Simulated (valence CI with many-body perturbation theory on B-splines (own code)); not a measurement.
# Lv CX: key properties

Method: configuration interaction combined with many-body perturbation theory (CI+MBPT): five valence electrons over a frozen Dirac-Fock core [He], a basis of 11 s, 11 p, 10 d, 8 f, 5 g, 2 h functions for each j, with the one-electron correlation potential Σ1 (screened to all orders), the two-electron term Σ2, the three-electron term Σ3, Breit, model QED; selected single and double excitations, second order for the rest, scaled by the run's own slope (own B-spline code, finite nucleus).

No measured spectrum was set against this ion. As an estimate, large intervals hold to a few tenths of a per cent, small ones and those within an open d or f shell to about a per cent. Among the levels kept, up to 5200 cm⁻¹ of a level comes from second order outside the variational space, and about a tenth of that is noise between levels of different J, which matters for small intervals. The start configuration was taken from a lighter ion of the sequence.

Levels are named by their leading jj configuration (3d3/2^4 stands for four electrons in 3d with j = 3/2), which in mixed levels can hold well under half, so a name can repeat and another be missing.

Rates and lifetimes use the calculated energies. Strong lines usually hold to 10 to 20 %, long lifetimes can be off by a factor of two.

Question: What is the ground level?

Answer: (2s^2 2p1/2^2 2p3/2) J=3/2, composition 50 % 2s²2p³ ²P° + 28 % 2s²2p³ ²D° + 22 % 2s²2p³ ⁴S°, g = 1.244.

Question: Among levels below 40292 eV, which E1 lines absorb most strongly from the ground level?

Answer: to (2s^2 2p1/2^2 3d5/2) J=5/2 at 0.04934 nm, f = 0.520; to (2s^2 2p1/2 2p3/2 3d3/2) J=5/2 at 0.03252 nm, f = 0.342; to (2s 2p1/2^2 2p3/2^2) J=3/2 at 0.08581 nm, f = 0.327.

Question: Where does the other parity begin?

Answer: At (2s 2p1/2^2 2p3/2^2) J=5/2, 14228 eV.

Question: How well does LS coupling describe the low levels?

Answer: Among the lowest 20 levels the leading LS term, summed over configurations, holds 61 % on average. For single configurations the figures are 61 % in LS and 100 % in jj coupling. Terms mix most in the J = 3/2 level at 24213 eV, where the leading one holds 37 %.

Question: What is the ionisation energy?

Answer: 43805 eV.

The calculation behind this needed 72 s of wall time on one thread of Arm Neoverse V1. The host was shared with other jobs, which can slow a run.
